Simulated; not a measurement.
Species: GeI, charge 1, singlet. GeI+ (parent SMILES [Ge][I], singlet).
B3LYP-D3(BJ)/def2-TZVP minimum from the program:
```
Ge
I 1 2.4207
```
Charge +1, spin multiplicity 1.

Total energies in def2-QZVPP, 10 correlated electrons, 23 frozen orbitals. Open shells are spin-unrestricted; no spin-orbit coupling. Correlated methods leave the cores frozen (noble-gas shells, and filled d and f shells in the p block). Past Kr the def2 sets carry scalar-relativistic core potentials. Spin-orbit terms, left out, reach several kcal/mol for Br and I, and more for heavier atoms. The T1 diagnostic of GeI+ (parent SMILES [Ge][I], singlet) is 0.025 from the CCSD amplitudes and 0.028 from the CCSDT ones. The spin of GeI+ (parent SMILES [Ge][I], singlet) was assumed, and the state is the lowest solution found for it.

```
method    program  energy (Eh)  minus CCSDT(Q) (mEh)
--------  -------  -----------  --------------------
HF        unnamed  -2371.83606                262.66
MP2       unnamed  -2372.06194                 36.77
CCSD      unnamed  -2372.08223                 16.49
CCSD(T)   unnamed  -2372.09663                  2.08
CCSDT(Q)  unnamed  -2372.09872                  0.00
```

Rough core times of the program's runs on a shared machine: CCSD(T) under 20 s, CCSDT(Q) 10 min.
